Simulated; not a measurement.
Reactions of CH6FNOSi2, SMILES `N[Si]1(F)CO[SiH2]1`.

Gas-phase electronic energies from the program, PBE0-D4/def2-TZVP geometries. CBS: MP2 limit from def2 TZ/QZ plus the TZ coupled-cluster correction, frozen cores. This one scheme is used for every species, atoms too. Functionals use def2-TZVPP. B3LYP here is the variant with VWN-RPA as its local correlation; programs differ in this. No spin–orbit coupling; open shells (•) take unrestricted orbitals. Spin–orbit coupling would lower the free atoms: a little for C, F, O, Si. For Ga outer-core shells are correlated without core-valence functions, so the limit isn't a true one: a few kJ/mol of doubt a bond, and 10 to 20 or more in all where bonds break to atoms. Scalar relativity is left out up to krypton. Each species was taken in one conformer, which may not be the lowest.

| reaction | ωB97M-V (eV) | B3LYP-D4 (eV) | PBE-D4 (eV) | CCSD/CBS(def2) (eV) |
| --- | --- | --- | --- | --- |
| `N[Si]1(F)CO[SiH2]1` → C• + F• + 6 H• + N• + O• + 2 Si• | 46.51 | 46.24 | 47.10 | 45.69 |
| `N[Si]1(F)CO[SiH2]1` → `O[Si@@]1([SiH3])N[C@H]1F` | 2.47 | 2.43 | 2.25 | 2.56 |
| `N[Si]1(F)CO[SiH2]1` → `N=C[Si](O)(F)[SiH3]` | 0.44 | 0.33 | 0.42 | 0.37 |
| `N[Si]1(F)CO[SiH2]1` + HCl → `F[Si]1(Cl)CO[SiH2]1` + NH₃ | -0.43 | -0.44 | -0.47 | -0.43 |
| `N[Si]1(F)CO[SiH2]1` + `C[CH2][GaH][Cl]` → `F[Si]1(Cl)CO[SiH2]1` + `C[CH2][GaH][NH2]` | 0.46 | 0.46 | 0.40 | 0.42 |

Question: Give the CCSD(T)/CBS values in the same order. (An estimate is asked.)

Answer: Computed: 46.43, 2.53, 0.36, -0.44, 0.39 eV.

Largest T1 diagnostic: 0.014, for `O[Si@@]1([SiH3])N[C@H]1F`.

Wall times of runs on species here (2 to 12 atoms): PBE-D4/def2-TZVPP single point (8 runs), 0.25 to 3.9 s each on 2 to 4 threads, plus one NVIDIA H100 GPU for 3 of the runs; PBE0-D4/def2-TZVP vibrational analysis (5 runs), 1.5 s to 4.4 min each on 2 to 4 threads. They ran on AMD EPYC 7R13 or Arm Neoverse V1 (where recorded). Some hosts and some GPUs were shared with other jobs. The program was a development build.
